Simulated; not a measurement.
The numbers below are computed, except where a source is named.
All-electron atom: Mt10+ in [Hg] 5f14 6p(1/2: 2, 3/2: 3) (not the ground configuration).

Level of theory: Dirac Kohn-Sham, PBE, spin-unpolarised, spherical densities, finite nucleus; Fermi nuclear charge, rms radius 6.02 fm (estimated from 0.836 A^(1/3) + 0.57 fm) (a radial shooting solver on a logarithmic mesh with Libxc functionals).

Energy parts (hartree):
total: -43925.6968
kinetic: 60868.8175
electron-nucleus: -119411.9155
Hartree: 15277.2154
exchange-correlation: -659.8142

Orbitals (lengths in bohr, moments of r in powers of bohr; r(90%) holds 90 % of the orbital's charge):
1s1/2: occ. 2; eigenvalue (hartree) -6538.858; r(90%) 0.0196
2s1/2: occ. 2; eigenvalue (hartree) -1315.103; r(90%) 0.0684
2p1/2: occ. 2; eigenvalue (hartree) -1280.060; r(90%) 0.0579
2p3/2: occ. 4; eigenvalue (hartree) -938.4324; r(90%) 0.0751
3s1/2: occ. 2; eigenvalue (hartree) -353.3453; r(90%) 0.167
3p1/2: occ. 2; eigenvalue (hartree) -336.2782; r(90%) 0.159
3p3/2: occ. 4; eigenvalue (hartree) -254.2098; r(90%) 0.190
3d3/2: occ. 4; eigenvalue (hartree) -227.3625; r(90%) 0.168
3d5/2: occ. 6; eigenvalue (hartree) -212.8513; r(90%) 0.177
4s1/2: occ. 2; eigenvalue (hartree) -102.9879; r(90%) 0.345
4p1/2: occ. 2; eigenvalue (hartree) -94.70518; r(90%) 0.343
4p3/2: occ. 4; eigenvalue (hartree) -71.58811; r(90%) 0.402
4d3/2: occ. 4; eigenvalue (hartree) -58.64284; r(90%) 0.399
4d5/2: occ. 6; eigenvalue (hartree) -54.79918; r(90%) 0.415
4f5/2: occ. 6; eigenvalue (hartree) -37.77779; r(90%) 0.399
4f7/2: occ. 8; eigenvalue (hartree) -36.66024; r(90%) 0.406
5s1/2: occ. 2; eigenvalue (hartree) -29.77722; r(90%) 0.675
5p1/2: occ. 2; eigenvalue (hartree) -26.13766; r(90%) 0.693
5p3/2: occ. 4; eigenvalue (hartree) -19.67327; r(90%) 0.811
5d3/2: occ. 4; eigenvalue (hartree) -14.35590; r(90%) 0.879
5d5/2: occ. 6; eigenvalue (hartree) -13.42379; r(90%) 0.916
5f5/2: occ. 6; eigenvalue (hartree) -7.22479; r(90%) 1.13
5f7/2: occ. 8; eigenvalue (hartree) -7.03745; r(90%) 1.15
6s1/2: occ. 2; eigenvalue (hartree) -9.30975; r(90%) 1.37
6p1/2: occ. 2; eigenvalue (hartree) -8.01430; r(90%) 1.46
6p3/2: occ. 3; eigenvalue (hartree) -6.60167; r(90%) 1.71

The highest occupied level is 6p3/2 at -179.64 eV. The density falls to 0.001 e/bohr^3 at r = 2.44 bohr. Summed over all electrons, <r^2> = 28.71 bohr^2, which gives a Langevin (diamagnetic) susceptibility term of -22.7 x 10^-6 cm^3/mol. The electron density at the nucleus is 2.675e+07 e/bohr^3.

Timing: the run behind this took 0.24 s of wall time on one thread (processor not recorded).
